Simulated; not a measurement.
Consider the substitution at a C–Si bond: `C[Si](N)(F)P` + `COB(N)O` → `COB(N)OC` + `N[SiH](F)P`.

Program: an electronic-structure code. Geometries: PBE0-D4/def2-TZVP. ΔE: electronic, gas phase. CBS: MP2 limit from def2 TZ/QZ plus the TZ coupled-cluster correction, frozen cores. DFT in def2-TZVPP. B3LYP here is the variant with VWN-RPA as its local correlation; programs differ in this. One conformer a species, not always the lowest.

Problem. Is it downhill or uphill in electronic energy at CCSD(T)/CBS, and by how much? (Best estimate.)

Solution. Computed: Uphill: ΔE = +108.3 kJ/mol.

Problem. What do these levels give: PBE-D4, r2SCAN-D4, B3LYP-D4, ωB97X-V, r2SCAN, B3LYP, HF/def2-TZVPP, MP2/def2-TZVPP, SCS-MP2/def2-TZVPP, SCS-MP2/def2-QZVPP, MP2/CBS(def2), CCSD/CBS(def2)? (An estimate is asked.)

Solution. Computed: PBE-D4 106.4, r2SCAN-D4 109.0, B3LYP-D4 101.9, ωB97X-V 102.1, r2SCAN 108.5, B3LYP 98.3, HF/def2-TZVPP 91.9, MP2/def2-TZVPP 112.2, SCS-MP2/def2-TZVPP 103.6, SCS-MP2/def2-QZVPP 105.3, MP2/CBS(def2) 115.1, CCSD/CBS(def2) 107.2 kJ/mol.

Largest T1 diagnostic among the species: 0.012.

The D4 term adds +3.6 kJ/mol with B3LYP and +1.9 kJ/mol with PBE0; it sums over pairs of atoms, weighted by their polarisabilities, and B3LYP, whose exchange is more repulsive, gets the larger term. In def2-TZVPP, CCSD(T) changes the Hartree–Fock value by +13.6 kJ/mol (the triples alone add +1.1 kJ/mol) and MP2 changes it by +20.3 kJ/mol.

Wall times of runs on species here (9 to 14 atoms): PBE-D4/def2-TZVPP single point (4 runs), 1.9 to 6 s each; r2SCAN-D4/def2-TZVPP single point (4 runs), 3.5 to 11 s each; MP2/def2-QZVPP single point (4 runs), 20 to 36 s each; CCSD(T)/def2-TZVPP single point (4 runs), 2.1 to 4.2 min each. They ran on 2 to 8 threads of various Arm Neoverse processors (where recorded). Some hosts were shared with other jobs. The program was a development build.
